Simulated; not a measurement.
Harmonic frequencies (cm⁻¹) at PBE0-D4/def2-TZVP from the program: 72, 100, 126, 170, 235, 271, 345, 412, 420, 465, 511, 528, 648, 651, 714, 765, 905, 957, 1002, 1861, 2194, 2201, 2697, 3636.

Each molecule was computed in one conformer, which needn't be the lowest.

Question: Which molecule is it?
A. `OC[SiH2]O`
B. `N[SiH]1[SiH2][S][Zn]1`
C. `C[SiH]1N=C[Se]1`
D. `S[Si]1([ZnH])N[SiH2]1`

Answer: D.

Wall times of runs on species here: PBE0-D4/def2-TZVP vibrational analysis (4 runs), 68 s to 3.7 min each. They ran on 2 to 4 threads of various AMD EPYC and Arm Neoverse processors. Shared hosts; development build.
